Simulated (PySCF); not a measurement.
Choosing a molecule for a target property.

Species are written as SMILES; each is one conformer at its optimised geometry, gas phase, non-relativistic unless stated; the electronic structure was computed with PySCF and density fitting.

Dipoles, sizes and rotational constants follow the conformer. The torsions of the flexible species, by atom-mapped SMILES:
- `[NH2:1][SiH2:2][P:3]([SiH3:4])[SiH3:5]`: N1–Si2–P3–Si4 67°, H–N1–Si2–P3 34°, H–N1–Si2–P3 172°
- `[CH3:1]/[N:2]=[CH:3]/[C:4]#[C:5][CH2:6][Si@@H:7]1[CH2:8][C@H:9]1[F:10]`: C5–C6–Si7–C8 27°
- `[CH3:1][c:2]1[cH:3][cH:4][n+:5]([O-:6])[cH:7][c:8]1[CH2:9][SH:10]`: C7–C8–C9–S10 -101°, H–S10–C9–C8 60°
- `[CH2:1]=[CH:2][c:3]1[cH:4][p:5][cH:6][p:7][c:8]1[C:9]([CH3:10])=[O:11]`: C1–C2–C3–C4 -48°, P7–C8–C9–C10 -24°

(1) Wanted: dipole moment below 3.3 D (PBE0/pcSseg-1) and HOMO energy above -7 eV (PBE0/pcSseg-1), at GFN2-xTB geometries. Which candidate meets both?
A. `N#CC=C(C#N)C#N`
B. `Cc1cc[n+]([O-])cc1CS`
C. `CC1(C)[S@](C(C#N)=CC1)=O`
D. `N[SiH2]P([SiH3])[SiH3]`
E. `C(/C=N/C)#CC[Si@H]1[C@H](F)C1`

(2) Wanted: HOMO–LUMO gap between 5.1 eV and 5.5 eV (PBE0/pcSseg-1) and smallest rotational constant above 0.7 GHz (GFN2-xTB), at GFN2-xTB geometries. Which candidate meets both?
A. `C=Cc1cpcpc1C(C)=O`
B. `CC1(C)CC=C(C#N)[S@@]1=O`
C. `C/N=C/C#CC[Si@@H]1C[C@H]1F`
D. `Cc1cc[n+]([O-])cc1CS`

Results:

(1) E. Computed values:
```csv
species,dipole moment,HOMO energy
N[SiH2]P([SiH3])[SiH3],1.24 D,-7.05 eV
C(/C=N/C)#CC[Si@H]1[C@H](F)C1,2.87 D,-6.90 eV
N#CC=C(C#N)C#N,3.05 D,-9.39 eV
Cc1cc[n+]([O-])cc1CS,3.53 D,-6.17 eV
CC1(C)[S@](C(C#N)=CC1)=O,6.58 D,-7.16 eV
```

(2) B. Computed values:
| species | HOMO–LUMO gap | smallest rotational constant |
| --- | --- | --- |
| C=Cc1cpcpc1C(C)=O | 4.27 eV | 0.480 GHz |
| Cc1cc[n+]([O-])cc1CS | 5.01 eV | 0.613 GHz |
| CC1(C)CC=C(C#N)[S@@]1=O | 5.17 eV | 0.801 GHz |
| C/N=C/C#CC[Si@@H]1C[C@H]1F | 5.77 eV | 0.400 GHz |

Timing: 6 timed runs behind this (PBE0/pcSseg-1 NMR shielding; inputs of 9 to 20 atoms) took 14 s to 1.8 min of wall time each (median 47 s), on one thread of various Arm Neoverse processors (where recorded). Some hosts were shared with other jobs, which can slow a run.
